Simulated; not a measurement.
All-electron atom: As I in [Ar] 3d10 4s1.75 4p3 5p0.25 (fractional occupations, a model configuration). Calculated with a radial shooting solver on a logarithmic mesh with Libxc functionals: scalar-relativistic Kohn-Sham, HCTH/407, spin-unpolarised, spherical densities, point nucleus.

Radial electron density D(r) = 4 pi r^2 rho(r):

| r (bohr) | D(r) (e/bohr) |
|---|---|
| 0.003426 | 3.349 |
| 0.004718 | 5.724 |
| 0.006549 | 9.589 |
| 0.009019 | 15.17 |
| 0.01242 | 22.58 |
| 0.01724 | 31.16 |
| 0.02374 | 38.17 |
| 0.0327 | 40.67 |
| 0.04539 | 37.43 |
| 0.06251 | 33.24 |
| 0.08609 | 36.05 |
| 0.1195 | 45.37 |
| 0.1646 | 46.12 |
| 0.2266 | 32.90 |
| 0.3146 | 24.65 |
| 0.4333 | 29.88 |
| 0.5967 | 28.08 |
| 0.8283 | 14.91 |
| 1.141 | 5.735 |
| 1.583 | 3.204 |
| 2.181 | 2.242 |
| 3.003 | 1.031 |
| 4.169 | 0.2752 |
| 5.741 | 0.06362 |
| 7.906 | 0.03180 |
| 10.97 | 0.02105 |
| 15.11 | 0.01048 |
| 20.81 | 0.0009713 |

D(r) has 3 maxima, at r = 0.0319, 0.144, 0.492 bohr, and minima at 0.0666, 0.310 bohr, inside which lie 2.07, 10.96 electrons.

Timing: the run behind this needed 0.17 s on one thread (processor not recorded).
